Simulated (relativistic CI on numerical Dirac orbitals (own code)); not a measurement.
## Energy levels of Mt XLIX

Method of calculation: Dirac-Coulomb-Breit CI, orbitals from a KLI potential per configuration, a model potential for QED, unscaled Slater integrals (own radial code, finite nucleus).

Configurations in the expansion (outside the closed core [Kr]): 4d10 4f14 5s, 4d10 4f14 5p, 4d10 4f14 5d, 4d10 4f13 5s2, 4d10 4f14 5f, 4d10 4f14 5g, 4d10 4f13 5s 5p, 4d9 4f14 5s2, 4d10 4f14 6s, 4d10 4f13 5s 5d, 4d10 4f14 6p, 4d10 4f13 5s 5f, 4d9 4f14 5s 5p, 4d10 4f14 6d, 4d10 4f13 5s 6s, 4d10 4f14 6f, 4d10 4f13 5s 5g. Double excitations out of closed p, d and f shells are left out; levels of such configurations are missing from the list, as are those of other unlisted configurations, and high levels can miss mixing partners.

The lowest level is 4d10 4f14 5s 2S_1/2, with 100 % of that term; Hund's rules for 4d10 4f14 5s give 2S with J = 1/2, in agreement.

| No. | Configuration | Term | J | E (eV) | % | Next component (%) | Lifetime (s) |
| --- | --- | --- | --- | --- | --- | --- | --- |
| 1 | 4d10 4f14 5s | 2S | 1/2 | 0.000 | 100 |  |  |
| 2 | 4d10 4f14 5p | 2P° | 1/2 | 106.550 | 100 |  | 1.25e-11 |
| 3 | 4d10 4f14 5p | 2P° | 3/2 | 338.898 | 100 |  | 3.90e-13 |
| 4 | 4d10 4f13 5s2 | 2F° | 7/2 | 364.675 | 100 |  | 1.04e-03 |
| 5 | 4d10 4f13 5s2 | 2F° | 5/2 | 396.869 | 100 |  | 3.72e-06 |
| 6 | 4d10 4f13 5s 5p | 4D | 7/2 | 459.304 | 31 | 27 4F | 2.11e-09 |
| 7 | 4d10 4f13 5s 5p | 2G | 9/2 | 467.086 | 41 | 33 4G | 2.35e-11 |
| 8 | 4d10 4f13 5s 5p | 2G | 7/2 | 467.290 | 33 | 27 2F | 2.44e-11 |
| 9 | 4d10 4f13 5s 5p | 2D | 5/2 | 467.509 | 39 | 26 2F | 2.32e-11 |
| 10 | 4d10 4f13 5s 5p | 4G | 5/2 | 491.750 | 55 | 16 2F | 9.10e-10 |
| 11 | 4d10 4f14 5d | 2D | 3/2 | 498.800 | 54 | 21 4d10 4f13 5s 5p 4F | 4.21e-13 |
| 12 | 4d10 4f13 5s 5p | 2G | 7/2 | 499.513 | 42 | 31 4G | 2.32e-11 |
| 13 | 4d10 4f13 5s 5p | 2D | 5/2 | 500.105 | 29 | 27 2F | 2.41e-11 |
| 14 | 4d10 4f14 5d | 2D | 3/2 | 501.862 | 46 | 25 4d10 4f13 5s 5p 4F | 4.73e-13 |
| 15 | 4d10 4f14 5d | 2D | 5/2 | 540.744 | 100 |  | 1.12e-12 |
| 16 | 4d10 4f13 5s 5p | 4G | 11/2 | 693.353 | 100 |  | 1.27e-08 |
| 17 | 4d10 4f13 5s 5p | 2D | 3/2 | 695.452 | 74 | 23 4D | 1.27e-09 |
| 18 | 4d10 4f13 5s 5p | 4D | 5/2 | 696.098 | 38 | 30 2F | 2.72e-11 |
| 19 | 4d10 4f13 5s 5p | 2F | 7/2 | 697.132 | 34 | 29 4D | 2.55e-11 |
| 20 | 4d10 4f13 5s 5p | 4F | 9/2 | 697.276 | 55 | 27 2G | 3.93e-11 |
| 21 | 4d10 4f13 5s 5p | 2D | 5/2 | 708.152 | 68 | 19 2F | 2.86e-13 |
| 22 | 4d10 4f13 5s 5p | 2G | 9/2 | 709.247 | 72 | 15 4F | 2.56e-13 |
| 23 | 4d10 4f13 5s 5p | 2F | 7/2 | 712.116 | 68 | 16 2G | 2.46e-13 |
| 24 | 4d10 4f13 5s 5p | 4D | 1/2 | 723.970 | 100 |  | 1.27e-08 |
| 25 | 4d10 4f13 5s 5p | 4D | 3/2 | 726.237 | 63 | 24 4F | 1.94e-11 |
| 26 | 4d10 4f13 5s 5p | 2G | 9/2 | 727.475 | 60 | 36 4G | 8.91e-11 |
| 27 | 4d10 4f13 5s 5p | 4F | 5/2 | 728.919 | 49 | 21 4D | 1.19e-10 |
| 28 | 4d10 4f13 5s 5p | 4F | 7/2 | 729.512 | 32 | 29 4G | 1.76e-11 |
| 29 | 4d10 4f14 5f | 2F° | 5/2 | 736.207 | 100 |  | 6.75e-13 |
| 30 | 4d10 4f13 5s 5p | 2D | 3/2 | 740.000 | 72 | 26 4F | 2.77e-13 |

Energies count from the lowest computed level; ° marks odd parity; lifetimes are radiative, by E1, M1, E2, M2, E3 decay to levels of this space only.

The mean weight of the leading LS term, summed over parents, in these 30 levels is 65 %, and that of the leading jj configuration (from the same eigenvectors) 97 %, so jj coupling describes them better and the LS labels are nominal.

At this charge energies of transitions that change n are usually good to better than 1 %, and those within a shell (Δn = 0) to a few per cent.

LS names give the leading component of a level, which can be under half, so a name can repeat, a term be missing and a line seem to break the LS rules.

Run time: the calculation behind this took 1.9 s of wall time on one thread of Intel Xeon Platinum 8259CL (Skylake/Cascade Lake). The host was shared, so the time is rough.
